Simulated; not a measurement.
Species: Mn18+. Configuration: [He] 2s2 2p3. Method: Dirac Kohn-Sham, exchange-only LDA, spin-unpolarised, spherical densities, finite nucleus; open shells fill j = l - 1/2 first; Fermi nuclear charge, rms radius 3.7057 fm; computed with a radial shooting solver on a logarithmic mesh with Libxc functionals.

Normalised radial functions P(r) = r R(r) (large component), r in bohr:

```
   r/bohr * 1s1/2, o 2s1/2, + 2p3/2 (the largest magnitude, 3.62, reaches the edge; | marks zero, & curves that meet)
 0.002015                             +o  *
 0.002442                             +o  *
 0.002958                             + o  *
 0.003613                             + o   *
 0.004378                             + o    *
 0.005305                             +  o     *
 0.006428                             +  o      *
 0.007788                             +   o       *
 0.009513                             +    o        *
  0.01153                             +    o          *
  0.01397                             |+    o           *
  0.01692                             |+    o              *
   0.0205                             |+     o               *
  0.02484                             | +     o                *
  0.03035                             | +     o                 *
  0.03677                             |  +    o                  *
  0.04455                             |   +  o                   *
  0.05398                             |    o+                   *
  0.06541                             |  o   +                *
  0.07989                             o        +          *
   0.0968                          o  |          +    *
   0.1173                      o      |           *+
   0.1421                  o          |       *      +
   0.1722               o             |    *         +
   0.2103              o              | *            +
   0.2548              o              |*           +
   0.3088                o            *          +
   0.3741                   o         *       +
   0.4533                       o     *    +
   0.5537                          o  *  +
   0.6709                            o*+
   0.8129                             &
```

1s1/2: eigenvalue -7281.0 eV, 0 radial nodes, <r> = 0.0608 bohr, 90 % of the charge inside 0.109 bohr. 2s1/2: eigenvalue -1461.8 eV, 1 radial node at r = 0.0816 bohr, <r> = 0.263 bohr, 90 % of the charge inside 0.405 bohr. 2p3/2: eigenvalue -1370.7 eV, 0 radial nodes, <r> = 0.229 bohr, 90 % of the charge inside 0.371 bohr.

Timing: the run behind this took 0.05 s of wall time on one thread (processor not recorded).
